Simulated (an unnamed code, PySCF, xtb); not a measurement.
Gas-phase reaction 2 R1 → P1 + P2, each structure at its B3LYP-D3(BJ)/def2-SVP stationary point, reached from a drawn start (curvature not checked).
R1: C6H17NSi (SMILES CC(C)N([SiH3])C(C)C), charge 0, multiplicity 1.
P1: SiH4 (SMILES [SiH4]), charge 0, multiplicity 1.
P2: C12H30N2Si (SMILES CC(C)N([SiH2]N(C(C)C)C(C)C)C(C)C), charge 0, multiplicity 1.

P less R. No zero-point or thermal terms. One arrangement of each flexible species, with no search for the lowest.

Cores are frozen in the correlated methods.

Codes used: the unnamed code with Gaussian orbitals; PySCF for the D3/D4 terms; xtb for the GFN methods. All values are computed, each at the level named.

```
level                     reaction energy (kcal/mol)
------------------------  --------------------------
GFN1-xTB                                        9.84
GFN2-xTB                                        2.65
HF/cc-pV(D+d)Z                                  2.53
PBE/def2-TZVPP                                  0.29
r2SCAN-D3(BJ)/def2-TZVPP                       -3.36
PBE0/def2-TZVPP                                 0.27
PBE0-D4/def2-TZVPP                             -3.18
MP2/cc-pV(D+d)Z                                -4.97
MP2/cc-pV(T+d)Z                                    ?
```

Q: Some entries are withheld; supply them.

A: 
- MP2/cc-pV(T+d)Z, reaction energy (kcal/mol): -4.39
